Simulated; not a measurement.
`CN(C)c1cc2sc(-c3cc4sc(-c5cc6sc(-c7cc8sc(C#N)cc8s7)cc6s5)cc4s3)cc2s1` with charge -1. Total charge -1; doublet. Geometry r2SCAN-D4/def2-SVP, that of the neutral singlet; atoms count from 1.

```xyz
51

C    -8.7476    4.5356    6.1908
N    -8.3893    4.9794    4.8605
C    -9.3830    5.6612    4.0591
C    -7.3501    4.3363    4.2448
C    -6.4777    3.3983    4.7915
C    -5.4997    3.0073    3.8449
S    -4.1588    1.9107    3.8696
C    -3.7679    2.2700    2.1837
C    -2.6537    1.6217    1.5563
C    -1.7461    0.7244    2.1161
C    -0.7850    0.2999    1.1758
S     0.5768   -0.7726    1.2187
C     0.9307   -0.4632   -0.4833
C     2.0416   -1.1174   -1.1111
C     2.9723   -1.9815   -0.5385
C     3.9174   -2.4286   -1.4838
S     5.2904   -3.4840   -1.4358
C     5.6032   -3.2308   -3.1528
C     6.7027   -3.8878   -3.8059
C     7.0237   -3.8575   -5.1608
C     8.1759   -4.6226   -5.4384
S     9.0744   -4.9910   -6.8709
C    10.1985   -5.9804   -5.9437
C    11.2693   -6.6259   -6.5942
N    12.1538   -7.1589   -7.1415
C     9.8908   -6.0136   -4.5876
C     8.7445   -5.2448   -4.3103
S     7.8381   -4.8671   -2.8802
C     4.6757   -2.3619   -3.7243
C     3.7296   -1.9173   -2.7816
S     2.3500   -0.8645   -2.8309
C     0.0245    0.4353   -1.0433
C    -0.9373    0.8594   -0.1062
S    -2.3028    1.9322   -0.1468
C    -4.6512    3.2011    1.6445
C    -5.6183    3.6091    2.5845
S    -6.9774    4.7004    2.5530
H    -9.1402    3.4991    6.2027
H    -7.8688    4.5762    6.8538
H    -9.5139    5.2071    6.6005
H    -8.8914    6.3403    3.3430
H   -10.0300    4.9658    3.4870
H   -10.0173    6.2741    4.7139
H    -6.5493    3.0184    5.8095
H    -1.7911    0.4058    3.1598
H     2.9538   -2.2619    0.5164
H     6.4400   -3.3119   -5.9025
H    10.4799   -6.5742   -3.8610
H     4.6971   -2.0692   -4.7751
H     0.0741    0.7595   -2.0853
H    -4.5811    3.5599    0.6154
```

Single mean-field runs in def2-SVP are fitted with def2-universal-jkfit.

Question: Estimate the Mulliken populations of the heavy atoms from the PBE0/def2-SVP orbitals of the program.

Answer: 
| atom | charge (e) | spin (α − β) |
| --- | --- | --- |
| C1 | 0.07 | 0.00 |
| N2 | -0.39 | 0.01 |
| C3 | 0.06 | 0.00 |
| C4 | 0.02 | 0.04 |
| C5 | -0.07 | -0.03 |
| C6 | -0.07 | 0.06 |
| S7 | 0.10 | 0.01 |
| C8 | -0.09 | -0.05 |
| C9 | -0.11 | 0.11 |
| C10 | -0.05 | -0.05 |
| C11 | -0.06 | 0.06 |
| S12 | 0.09 | 0.04 |
| C13 | -0.09 | -0.01 |
| C14 | -0.10 | 0.10 |
| C15 | -0.06 | 0.01 |
| C16 | -0.05 | 0.02 |
| S17 | 0.09 | 0.04 |
| C18 | -0.11 | 0.06 |
| C19 | -0.10 | 0.05 |
| C20 | -0.05 | 0.08 |
| C21 | -0.05 | -0.02 |
| S22 | 0.14 | 0.03 |
| C23 | -0.29 | 0.12 |
| C24 | -0.11 | -0.03 |
| N25 | -0.06 | 0.07 |
| C26 | 0.05 | -0.01 |
| C27 | -0.07 | 0.04 |
| S28 | 0.10 | 0.04 |
| C29 | -0.05 | 0.06 |
| C30 | -0.05 | -0.01 |
| S31 | 0.08 | 0.03 |
| C32 | -0.07 | 0.10 |
| C33 | -0.05 | -0.05 |
| S34 | 0.09 | 0.02 |
| C35 | -0.06 | 0.10 |
| C36 | -0.06 | -0.04 |
| S37 | 0.06 | 0.00 |
Mulliken values and Mayer orders depend strongly on the basis.

Question: Where does the spin sit?

Answer: Summed by element: C 0.72, N 0.08, S 0.21, H -0.01, of 1 unpaired in all. Largest on single atoms: C23 0.12, C9 0.11, C14 0.10.

Question: And the Mayer bond orders between bonded heavy atoms (over 0.3, the first 40 of 44)?

Answer: C1–N2 1.00 (1.45 Å); N2–C3 0.99 (1.45 Å); N2–C4 1.12 (1.37 Å); C4–C5 1.48 (1.39 Å); C4–S37 1.09 (1.77 Å); C5–C6 1.24 (1.42 Å); C6–S7 1.07 (1.73 Å); C6–C36 1.44 (1.40 Å); S7–C8 1.08 (1.77 Å); C8–C9 1.24 (1.43 Å); C8–C35 1.47 (1.39 Å); C9–C10 1.44 (1.39 Å); C9–S34 1.07 (1.77 Å); C10–C11 1.33 (1.41 Å); C11–S12 1.05 (1.73 Å); C11–C33 1.38 (1.41 Å); S12–C13 1.07 (1.77 Å); C13–C14 1.29 (1.43 Å); C13–C32 1.41 (1.39 Å); C14–C15 1.40 (1.39 Å); C14–S31 1.06 (1.77 Å); C15–C16 1.36 (1.41 Å); C16–S17 1.05 (1.73 Å); C16–C30 1.35 (1.41 Å); S17–C18 1.05 (1.76 Å); C18–C19 1.27 (1.44 Å); C18–C29 1.41 (1.39 Å); C19–C20 1.42 (1.39 Å); C19–S28 1.06 (1.76 Å); C20–C21 1.33 (1.41 Å); C21–S22 1.06 (1.73 Å); C21–C27 1.34 (1.41 Å); S22–C23 1.04 (1.76 Å); C23–C24 1.26 (1.41 Å); C23–C26 1.42 (1.39 Å); C24–N25 2.91 (1.17 Å); C26–C27 1.36 (1.41 Å); C27–S28 1.04 (1.73 Å); C29–C30 1.36 (1.41 Å); C30–S31 1.05 (1.74 Å).
